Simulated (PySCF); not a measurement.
Consider `C=C[SiH3]` (C2H6Si). Non-hydrogen atoms are numbered in `[CH2:1]=[CH:2][SiH3:3]`.

Energies: M06-2X/def2-TZVP (PySCF, density fitting, integration grid level 3) on PBE0-D3(BJ)/def2-SVP structures. Zero-point and thermal terms (298.15 K, 1 bar) come from unscaled PBE0-D3(BJ)/def2-SVP harmonic frequencies, with soft modes damped to free rotors in the entropy.

Task: Rank these bonds by dissociation enthalpy, weakest first.
A. C1–H
B. C2–Si3
C. C2–H
D. Si3–H

Result: D (365 kJ/mol), B (391 kJ/mol), C (423 kJ/mol), A (448 kJ/mol).

Task: For C2–Si3, what are ΔE (electronic) and ΔG(298 K) of the homolysis?

Result: ΔE = 409 and ΔG = 342 kJ/mol, beside ΔH = 391 kJ/mol. The radicals are `[CH]=C` and SiH3•.

Known limits: radicals beside a multiple bond are drawn in one resonance form, and their spin spreads.

---

Consider boranylsilane, `B[SiH3]` (BH5Si). Atom numbers as in the mapped SMILES `[BH2:1][SiH3:2]`.

Computed at M06-2X/def2-TZVP // PBE0-D3(BJ)/def2-SVP with PySCF (density fitting, grid level 3). Zero-point and thermal terms (298.15 K, 1 bar) come from unscaled PBE0-D3(BJ)/def2-SVP harmonic frequencies, with soft modes damped to free rotors in the entropy.

**Question.** Rank these bonds by dissociation enthalpy, weakest first.
A. Si2–H
B. B1–Si2

**Answer.** A (315 kJ/mol), B (346 kJ/mol).

**Question.** For B1–Si2, what are ΔE (electronic) and ΔG(298 K) of the homolysis?

**Answer.** ΔE = 361 and ΔG = 306 kJ/mol, beside ΔH = 346 kJ/mol. The radicals are BH2• and SiH3•.

---

Consider bis(difluoroboryl)methane, `FB(F)CB(F)F` (CH2B2F4). Numbering: `[F:1][B:2]([F:3])[CH2:4][B:5]([F:6])[F:7]`

These are calculated values, M06-2X/def2-TZVP in PySCF (grid level 3) at geometries from PBE0-D3(BJ)/def2-SVP. Thermal corrections: PBE0-D3(BJ)/def2-SVP frequencies, unscaled, ideal gas at 298.15 K and 1 bar, quasi-RRHO entropy.

Rank these bonds by dissociation enthalpy, weakest first.
A. B2–C4
B. C4–H
C. F1–B2

B (400 kJ/mol), A (425 kJ/mol), C (716 kJ/mol).

For B2–C4, what are ΔE (electronic) and ΔG(298 K) of the homolysis?

ΔE = 440 and ΔG = 373 kJ/mol, beside ΔH = 425 kJ/mol. The radicals are `F[B]F` and `[CH2]B(F)F`.

Run times: 3 timed runs behind this (inputs of 7 to 9 atoms) took 2.7 to 14 min of wall time each, on one thread of Arm Neoverse V1 or Arm Neoverse V2. The hosts were shared with other jobs, which can slow a run.
